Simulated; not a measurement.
Consider the ligand exchange at the Al–C bond: `CC[CH2][AlH][F]` + `O[SiH3]` → `[F][AlH][O][SiH3]` + `CCC`.

Computed with an electronic-structure code on PBE0-D4/def2-TZVP structures; ΔE is electronic, products minus reactants. CCSD(T)/CBS is the MP2 limit (def2-TZVPP, def2-QZVPP) plus CCSD(T) − MP2 in def2-TZVPP, frozen cores. This one scheme is used for every species. DFT in def2-TZVPP. B3LYP here is the variant with VWN-RPA as its local correlation; programs differ in this. One conformer a species, not always the lowest.

`CC[CH2][AlH][F]`:

```xyz
13

C     0.553   -1.692    0.780
C    -0.073   -0.311    0.676
C     0.081    0.317   -0.710
Al   -0.700    2.089   -0.911
F    -0.577    2.845   -2.378
H     0.099   -2.381    0.063
H     1.624   -1.652    0.562
H     0.430   -2.118    1.779
H    -1.135   -0.377    0.940
H     0.373    0.344    1.434
H    -0.360   -0.340   -1.473
H     1.143    0.378   -0.982
H    -1.459    2.896    0.219
```

`O[SiH3]`:

```xyz
6

O     0.723    1.058   -0.005
Si   -0.334   -0.204    0.053
H     1.623    0.876   -0.279
H    -0.502   -0.843   -1.281
H    -1.624    0.367    0.503
H     0.114   -1.254    1.009
```

`[F][AlH][O][SiH3]`:

Z-matrix (Å, degrees):
```
Si
O 1 1.628
H 1 1.486 2 109.6
H 1 1.486 2 110.6 3 -120.2
H 1 1.486 2 109.6 3 119.7
Al 2 1.670 1 168.5 3 102.9
F 6 1.644 2 119.0 1 -1.2
H 6 1.562 2 121.8 1 178.9
```

`CCC`:

```xyz
11

C    -0.523   -0.454   -1.082
C    -0.425   -0.175    0.408
C     0.838    0.584    0.780
H     0.326   -1.052   -1.427
H    -0.524    0.476   -1.657
H    -1.436   -1.000   -1.331
H    -1.302    0.395    0.731
H    -0.459   -1.120    0.960
H     0.892    0.776    1.854
H     0.882    1.549    0.267
H     1.732    0.021    0.497
```

**Question.** Is it downhill or uphill in electronic energy at CCSD(T)/CBS, and by how much? (An estimate is asked.)

**Answer.** The program gave: Downhill: ΔE = -176.7 kJ/mol.

**Question.** What do these levels give: r2SCAN-D4, PBE0-D4, B3LYP-D4, ωB97M-V, PBE, r2SCAN, PBE0, MP2/def2-TZVPP, HF/def2-QZVPP, MP2/def2-QZVPP, HF/CBS(def2), MP2/CBS(def2)? (Best estimate.)

**Answer.** The program gave: r2SCAN-D4 -176.5, PBE0-D4 -167.6, B3LYP-D4 -179.1, ωB97M-V -173.3, PBE -162.1, r2SCAN -176.8, PBE0 -168.2, MP2/def2-TZVPP -180.4, HF/def2-QZVPP -200.4, MP2/def2-QZVPP -179.9, HF/CBS(def2) -200.6, MP2/CBS(def2) -178.5 kJ/mol.

Largest T1 diagnostic among the species: 0.012.

In def2-TZVPP, CCSD(T) changes the Hartree–Fock value by +20.0 kJ/mol (the triples alone add +3.3 kJ/mol) and MP2 changes it by +18.1 kJ/mol. From PBE to PBE0 (25 % exact exchange), in def2-TZVPP and without D4, ΔE moves by −6.2 kJ/mol.

Wall-clock times of runs on species here (6 to 13 atoms): PBE0-D4/def2-TZVPP single point (4 runs), 1 to 3.8 s each on 2 to 4 threads; r2SCAN-D4/def2-TZVPP single point (4 runs), 2 to 5.5 s each on 2 to 4 threads; wB97M-V/def2-TZVPP single point (4 runs), 3.9 to 13 s each on 2 to 4 threads; CCSD(T)/def2-QZVPP single point, 15 s on one NVIDIA H100 GPU, with 2 threads; PBE0-D4/def2-TZVP relaxation (4 runs), 6 s to 2.1 min each on 2 to 4 threads; PBE0-D4/def2-TZVP vibrational analysis (3 runs), 22 s to 1.7 min each on 2 threads. They ran on AMD EPYC 7R13 or Arm Neoverse V1 (where recorded). Some hosts and some GPUs were shared with other jobs. The program was a development build.
